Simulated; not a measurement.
Stretching the O3–H4 bond in H2OPb (SMILES [OH][PbH]) (multiplicity 1 held, fragments rigid). Energies count from the point at 0.964 Å.
Geometry at that point (charge 0, multiplicity 1):
```xyz
4

Pb    -0.120    -0.102     0.141
H     -1.486     0.021    -1.143
O      1.299     0.894    -1.058
H      0.945     1.158    -1.914
```

Restricted levels (R-, RO-) in cc, def2 and unpolarised 6-31G sets keep to the state of the molecule at rest. Unrestricted levels (U-) break spin symmetry where that is lower. Active spaces are followed from a long bond inwards. Curves can end on different states.

Correlated levels freeze the cores. Filled d and f shells under p-block atoms count as core.

Programs: an electronic-structure code with Gaussian orbitals.  In def2 rows elements past Kr take small-core potentials, without spin–orbit coupling.

```json
[
 {"level": "R-HF/def2-TZVPP", "energy at R = 3.084 Å (kcal/mol)": "211.99"},
 {"level": "R-PBE/def2-TZVPP", "energy at R = 3.084 Å (kcal/mol)": "?"},
 {"level": "R-B3LYP/def2-TZVPP", "energy at R = 3.084 Å (kcal/mol)": "?"},
 {"level": "U-MP2/def2-TZVPP", "energy at R = 3.084 Å (kcal/mol)": "123.73"},
 {"level": "U-SCS-MP2/def2-TZVPP", "energy at R = 3.084 Å (kcal/mol)": "122.11"},
 {"level": "R-CCSD(T)/def2-TZVPP", "energy at R = 3.084 Å (kcal/mol)": "102.56"},
 {"level": "U-CCSD(T)/def2-TZVPP", "energy at R = 3.084 Å (kcal/mol)": "116.25"},
 {"level": "SC-NEVPT2 on CASSCF(4,3)/def2-TZVPP", "energy at R = 3.084 Å (kcal/mol)": "122.53"},
 {"level": "FIC-MRCISD+Q on CASSCF(4,3)/def2-TZVPP", "energy at R = 3.084 Å (kcal/mol)": "116.01"}
]
```

At this length the R-CCSD(T) value (102.56 kcal/mol) falls well below U-CCSD(T) (116.25) and FIC-MRCISD+Q (116.01): this is a failure of coupled cluster on a closed-shell reference for a nearly broken bond, not the bond's true energy.

Complete the blanks.


- R-PBE/def2-TZVPP, energy at R = 3.084 Å (kcal/mol): 140.70
- R-B3LYP/def2-TZVPP, energy at R = 3.084 Å (kcal/mol): 157.01

Doubts at one or more of the structures used: a restricted determinant that unrestricted orbitals would lower (R-HF/def2-TZVPP, R-PBE/def2-TZVPP, R-B3LYP/def2-TZVPP, R-CCSD(T)/def2-TZVPP); a spin-contaminated determinant (U-MP2/def2-TZVPP, U-SCS-MP2/def2-TZVPP, U-CCSD(T)/def2-TZVPP); other coupled-cluster roots lie near (R-CCSD(T)/def2-TZVPP); T1 above 0.05 (R-CCSD(T)/def2-TZVPP); active orbitals that take no part (SC-NEVPT2 on CASSCF(4,3)/def2-TZVPP, FIC-MRCISD+Q on CASSCF(4,3)/def2-TZVPP).
